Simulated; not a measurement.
Values are calculated unless marked as measured or tabulated.
All-electron atom: Mn in [Ar] 3d5 4s2 (the NIST ground configuration). Level of theory: Dirac Kohn-Sham, Wu-Cohen GGA, spin-unpolarised, spherical densities, finite nucleus; open shells fill j = l - 1/2 first; Fermi nuclear charge, rms radius 3.7057 fm (a radial shooting solver on a logarithmic mesh with Libxc functionals).

Normalised radial functions P(r) = r R(r) (large component), r in bohr:

```
   r/bohr * 2p3/2, o 3d5/2 (the largest magnitude, 1.95, reaches the edge; | marks zero, & curves that meet)
 0.002673 &
 0.003063 &
 0.003537 &
 0.004085 &
 0.004718 &
 0.005449 &
 0.006242 &
 0.007209 o*
 0.008326 o*
 0.009615 o*
   0.0111 o*
  0.01282 o *
  0.01469 o *
  0.01697 o  *
   0.0196 o   *
  0.02263 o    *
  0.02614 o      *
  0.02995 o       *
  0.03458 o         *
  0.03994 o            *
  0.04613 o               *
  0.05327 o                   *
  0.06103 o                       *
  0.07048 |o                          *
   0.0814 |o                               *
  0.09401 |o                                    *
   0.1086 | o                                         *
   0.1244 |  o                                            *
   0.1436 |   o                                               *
   0.1659 |    o                                                *
   0.1916 |     o                                                *
   0.2213 |       o                                             *
   0.2555 |         o                                       *
   0.2928 |           o                                *
   0.3381 |              o                       *
   0.3905 |                 o            *
    0.451 |                   o  *
   0.5208 |               *     o
   0.5967 |          *            o
   0.6891 |     *                  o
   0.7958 |  *                     o
   0.9191 |*                      o
    1.061 |*                     o
    1.216 *                    o
    1.404 *                  o
    1.622 *               o
    1.873 *            o
    2.163 *          o
    2.478 *        o
    2.862 *      o
    3.306 *    o
    3.818 *  o
    4.409 * o
    5.092 *o
    5.833 *o
    6.737 &
     7.78 &
    8.985 &
    10.38 &
    11.89 &
    13.73 &
    15.86 &
```

2p3/2: eigenvalue -626.46 eV, 0 radial nodes, <r> = 0.248 bohr, 90 % of the charge inside 0.407 bohr. 3d5/2: eigenvalue -6.722 eV, 0 radial nodes, <r> = 1.23 bohr, 90 % of the charge inside 2.18 bohr.

Time and hardware: the run behind this took 0.08 s (wall time) on one thread (processor not recorded).
